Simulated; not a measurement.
Reactions of C$_{5}$H$_{4}$ (`C#CC#CC`).

Computed with an electronic-structure code on PBE0-D4/def2-TZVP structures; ΔE is electronic, products minus reactants. CCSD(T)/CBS adds triple-zeta CCSD(T) − MP2 to the extrapolated MP2 energy (def2 sets, frozen cores). This one scheme is used for every species. DFT in def2-TZVPP. B3LYP here is the variant with VWN-RPA as its local correlation; programs differ in this. One conformer a species, not always the lowest.

| reaction | r2SCAN-D4 (eV) | ωB97M-V (eV) | B3LYP-D4 (eV) | CCSD(T)/CBS(def2) (eV) |
| --- | --- | --- | --- | --- |
| `C#CC#CC` + `CCC` → `C#CCCC` + `C#CC` | 0.46 | 0.21 | 0.40 | 0.24 |
| `C#CC#CC` + `CNCN` → `C#CN(C)CN` + `C#CC` | 0.54 | 0.36 | 0.49 | 0.43 |
| `C#CC#CC` + `[SiH3]S` → `CC#CS[SiH3]` + `C#C` | 0.62 | 0.44 | 0.57 | 0.46 |
| `C#CC#CC` + `C=N` → `C=NC#CC` + `C#C` | 0.60 | 0.53 | 0.58 | 0.57 |
| `C#CC#CC` + `[SiH3]SCS` → `CSCS[SiH3]` + `C#CC#C` | 0.29 | 0.25 | 0.28 | 0.22 |

Largest T1 diagnostic: 0.014, for `C#CC#C`.

Wall times of runs on species here: PBE0-D4/def2-TZVP vibrational analysis (12 runs), 6 s to 6.1 min each. They ran on 2 to 4 threads of various Arm Neoverse and Intel Xeon processors (where recorded). Some shared hosts; development build.
